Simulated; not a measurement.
Reaction: CHNO (isocyanic acid, SMILES N=C=O) → CHNO (parent SMILES N=C=O, triplet)
Each species at its own B3LYP-D3(BJ)/def2-TZVP minimum.

Wanted: adiabatic triplet-singlet gap (0 K, harmonic B3LYP-D3(BJ) zero-point energies), in kcal/mol. Radicals and triplets start from unrestricted determinants; spin-orbit coupling is neglected. CBS(X,Y): correlation extrapolated as X^-3, Hartree-Fock from the larger set (Q,5: extrapolated as (X+1)exp(-9√X)). A bracket is a step between two methods taken in the basis named. Functionals run without relativity, which enters their misses. Double hybrids freeze cores in their MP2 part. '+ core + X2C': CCSD(T) terms for core correlation (cc-pwCVTZ) and scalar relativity (cc-pVTZ-DK). The UHF reference of CHNO (parent SMILES N=C=O, triplet) is spin-contaminated (<S^2> up to 0.06 over the pure value in the sets run). The spin of CHNO (parent SMILES N=C=O, triplet) was assumed, and the state is the lowest solution found for it.

CCSD(T)/CBS(cc-pVQZ,cc-pV5Z) + [CCSDT(Q) - CCSD(T)]/cc-pVTZ + core + X2C gives 86.0 kcal/mol.

Question: How far off this value is PBE/def2-TZVPD, in which direction, and which of these levels come nearer: B3LYP/def2-TZVPD, PBE0/def2-TZVPD, wB97M-V/def2-TZVPD, B2PLYP/def2-TZVPD, CCSD(T)/CBS(cc-pVQZ,cc-pV5Z) + core + X2C?

Answer: PBE gives 84.1 kcal/mol, 1.9 kcal/mol below it. Differences of the others: B3LYP/def2-TZVPD -3.2; PBE0/def2-TZVPD -3.2; wB97M-V/def2-TZVPD -0.4; B2PLYP/def2-TZVPD -0.2; CCSD(T)/CBS(cc-pVQZ,cc-pV5Z) + core + X2C 0.5 kcal/mol. Nearer than PBE: wB97M-V/def2-TZVPD, B2PLYP/def2-TZVPD, CCSD(T)/CBS(cc-pVQZ,cc-pV5Z) + core + X2C.
